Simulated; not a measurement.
Results of a calculation; reference values are marked as such.
Valence configurations of neutral astatine. Level of theory: Dirac Kohn-Sham, PBE, spin-unpolarised, spherical densities, point nucleus; open shells fill j = l - 1/2 first (a radial shooting solver on a logarithmic mesh with Libxc functionals). Energies are relative to [Hg] 6p5; eigenvalues in eV.

\begin{tabular}{lrrrrrr}
valence & E (eV) & e(4f5/2) & e(4f7/2) & e(5d3/2) & e(5d5/2) & e(6p1/2) \\ \hline
[Hg] 6p5 & 0.000 & -196.94 & -190.45 & -41.438 & -37.528 & -8.707 \\
[Xe] 4f14 5d10 6s1.5 6p5.5 & 6.696 & -197.93 & -191.43 & -42.337 & -38.416 & -9.148 \\
[Xe] 4f14 5d10 6s1 6p6 & 13.494 & -198.89 & -192.39 & -43.215 & -39.282 & -9.574 \\
[Xe] 4f14 5d9.5 6s1.5 6p6 & 23.301 & -201.22 & -194.73 & -44.732 & -40.737 & -9.840 \\
[Xe] 4f14 5d9 6s2 6p6 & 33.605 & -203.59 & -197.09 & -46.257 & -42.201 & -10.108 \\
[Xe] 4f13 5d10 6s2 6p6 & 194.89 & -218.66 & -211.99 & -48.531 & -44.266 & -10.203 \\
\end{tabular}

NIST lists [Hg] 6p5 as the ground configuration; this level of theory agrees among the configurations tried. The energies are those of spherical spin-averaged densities, not of single terms.

Time and hardware: 6 timed runs behind this took 0.2 s of wall time each, on one thread (processor not recorded).
